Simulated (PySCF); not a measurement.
**C3H12GeSi**

The system: C3H12GeSi, a small molecule; neutral, singlet. The structure, one conformer, was relaxed in the gas phase by PBE0-D3(BJ)/def2-SVP. No frequency run checks that it is a minimum.

SMILES: C[Si](C)(C)[GeH3]

Coordinates in Å:
```
C1      1.206   -0.845   -1.260
Si2     0.029    0.089   -0.122
C3      0.821    1.708    0.432
C4     -1.579    0.450   -1.037
Ge5    -0.436   -1.265    1.799
H6      2.166   -1.056   -0.764
H7      1.413   -0.254   -2.168
H8      0.772   -1.807   -1.576
H9      1.069    2.331   -0.443
H10     0.140    2.283    1.078
H11     1.750    1.529    0.995
H12    -2.293    0.992   -0.398
H13    -1.379    1.072   -1.926
H14    -2.066   -0.478   -1.374
H15    -0.157   -0.515    3.121
H16     0.430   -2.546    1.817
H17    -1.913   -1.720    1.844
```

Shieldings: GIAO PBE0/pcSseg-1. Shifts are against computed references at the same level: C TMS (σ 184.4 ppm), H TMS (σ 31.27 ppm), Si TMS (σ 352.0 ppm). Core levels by delta-SCF with SCAN, pcX-2 on the ionised atom and pcseg-1 elsewhere, spin-free X2C (2p3/2 is the spin-free 2p value less a third of a first-order spin-orbit splitting); from the vacuum level, for chosen atoms.

(1) Give the shieldings and core levels atom by atom.

(2) By CAM-B3LYP/def2-SVPD (TDDFT singlets, Tamm-Dancoff triplets, ionisation by delta-SCF), where does absorption start, and what does vertical ionisation take?

Results:

(1) 
```csv
atoms,bonded to,σ (ppm),δ (ppm),core level (eV)
C1 C3 C4,1 Si + 3 H,182.9,1.5,1s 289.96
Si2,3 C + 1 Ge,362.4,-10.4,2p3/2 105.89
Ge5,1 Si + 3 H,1672.3,-,-
H6 H7 H8,1 C,31.02,0.24,-
H9 H10 H11,1 C,31.02,0.25,-
H12 H13 H14,1 C,31.03,0.24,-
H15 H16 H17,1 Ge,27.95,3.31,-
```

Values are those of this one static structure, with the three H of a rotating XH3 group averaged; atoms that internal rotation interchanges would show their mean in an NMR spectrum.

(2) The lowest singlet lies at 6.97 eV (f 0.088), the strongest of the first 6 at 7.78 eV (f 0.319), the lowest triplet at 6.32 eV; vertical ionisation takes 9.47 eV.

Shieldings and excitations lack spin-orbit coupling, which matters at and next to atoms heavier than Zn.

Time and hardware: 3 timed runs behind this (inputs of 17 atoms) needed 11 to 36 s of wall time each, on one thread of AMD EPYC 9R45. For example: PBE0/pcSseg-1 NMR shielding, 13 s; TDDFT CAM-B3LYP/def2-SVPD, 36 s. The times give a sense of scale, and aren't a controlled comparison. The hosts were shared with other jobs, which can slow a run.
